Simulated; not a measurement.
The same group exchange along the group B, Al, Ga, In.

Isolated molecules relaxed with PBE0-D4/def2-TZVP; ΔE leaves out vibrations. CBS: MP2 limit from def2 TZ/QZ plus the TZ coupled-cluster correction, frozen cores. This one scheme is used for every species. Functionals use def2-TZVPP. Elements past krypton have def2 core potentials. For Ga, In outer-core shells are correlated without core-valence functions, which leaves a few kJ/mol of doubt a bond. Scalar relativity is left out up to krypton.

```json
{"reaction": "boron trifluoride + `C#N` → `N#CB(F)F` + H–F", "ωB97M-V (kJ/mol)": "113", "HF/CBS(def2) (kJ/mol)": "131", "CCSD(T)/CBS(def2) (kJ/mol)": "109"}
{"reaction": "`[F][Al]([F])[F]` + `C#N` → `N#[C][Al]([F])[F]` + H–F", "ωB97M-V (kJ/mol)": "114", "HF/CBS(def2) (kJ/mol)": "125", "CCSD(T)/CBS(def2) (kJ/mol)": "114"}
{"reaction": "`[F][Ga]([F])[F]` + `C#N` → `N#[C][Ga]([F])[F]` + H–F", "ωB97M-V (kJ/mol)": "39", "HF/CBS(def2) (kJ/mol)": "53", "CCSD(T)/CBS(def2) (kJ/mol)": "34"}
{"reaction": "`[F][In]([F])[F]` + `C#N` → `N#[C][In]([F])[F]` + H–F", "ωB97M-V (kJ/mol)": "14", "HF/CBS(def2) (kJ/mol)": "21", "CCSD(T)/CBS(def2) (kJ/mol)": "11"}
```

Largest T1 diagnostic: 0.018, for `[F][In]([F])[F]`.

Wall-clock times of runs on species here: PBE0-D4/def2-TZVP vibrational analysis (9 runs), 1.2 s to 1.8 min each. They ran on 2 to 4 threads of various AMD EPYC, Arm Neoverse and Intel Xeon processors (where recorded), plus one NVIDIA H100 GPU for one of the runs. Some shared hosts and GPUs; development build.
